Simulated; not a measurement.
Dipole-allowed excitations along the series with 80 electrons in [Hg]. All-electron calculation, scalar-relativistic Kohn-Sham, LB94 model potential, spin-unpolarised, spherical densities, finite nucleus; Fermi nuclear charge, rms radius of each element as measured or else 0.836 A^(1/3) + 0.57 fm. Program: a radial shooting solver on a logarithmic mesh with Libxc functionals. Time-dependent linear response with the Hartree and adiabatic LDA kernel, continuum included through the Sternheimer equations, no spin-orbit coupling, so fine structure and intercombination lines are absent. Lines are the poles of the dipole polarisability below minus the highest occupied eigenvalue, found on a grid refined at the orbital gaps; the lowest seven at most are given, and weak or close lines can be missed. The first line takes the name of the lowest orbital gap if no other gap lies below it; otherwise a line is named after a gap within 0.6 % of it, if that gap stands alone.

species  -e(HOMO) (eV)  lowest orbital gap (eV)  first line (eV)     f  strongest line (eV)  its f  static alpha (bohr^3)
Cm16+           322.72             6s-6p 46.725   50.762 (6s-6p)  1.94  159.03 (unassigned)   8.63                  1.013
Bk17+           351.26             6s-6p 50.116   54.287 (6s-6p)  1.96  160.27 (unassigned)   8.43                 0.9047
Cf18+           380.86             6s-6p 53.659   57.964 (6s-6p)  1.98  170.03 (unassigned)   8.76                 0.8110

Time and hardware: 3 timed runs behind this took 6 to 8.9 s of wall time each, on one thread (processor not recorded).
